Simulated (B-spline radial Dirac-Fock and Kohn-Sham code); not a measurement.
## Two-hole binding energies of Rn¹⁰⁺

System: radon as Rn¹⁰⁺ in the configuration [Xe] 4f14 5d8.

These are calculated numbers from a radial atomic solver; the model is relaxed Dirac-Fock hole states (ΔSCF) with Breit and QED corrections and a finite nucleus. U is the two-hole binding energy less the two single-hole energies, the effective repulsion of the holes after relaxation. Each two-hole energy is an average over J within one jj subconfiguration.

```
          holes  E(a) (eV)  E(b) (eV)  E(ab) (eV)  U (eV)
           1s⁻²    98560.4    98560.4    198918.5  1797.7
   1s⁻¹ 3p1/2⁻¹    98560.4     4323.5    103056.8   172.8
   1s⁻¹ 3p3/2⁻¹    98560.4     3702.5    102404.0   141.1
        2p1/2⁻²    17497.7    17497.7     35377.2   381.7
   2s⁻¹ 2p3/2⁻¹    18222.4    14778.7           ?       ?
2p1/2⁻¹ 2p3/2⁻¹    17497.7    14778.7     32588.1   311.7
   2s⁻¹ 3p1/2⁻¹    18222.4     4323.5     22676.9   131.0
   2p1/2⁻¹ 3s⁻¹    17497.7     4648.7     22271.7   125.2
   2s⁻¹ 3p3/2⁻¹    18222.4     3702.5     22042.1   117.3
2p3/2⁻¹ 3p1/2⁻¹    14778.7     4323.5     19234.7   132.5
        4f7/2⁻²      386.7      386.7       815.8    42.3
        5p1/2⁻²      317.5      317.5       662.2    27.2
5p1/2⁻¹ 5p3/2⁻¹      317.5      283.3       625.5    24.7
        5p3/2⁻²      283.3      283.3       591.0    24.4
```

Question: Give the missing two-hole energy and U.

Answer: E(ab) = 33255.5 eV and U = 254.5 eV.
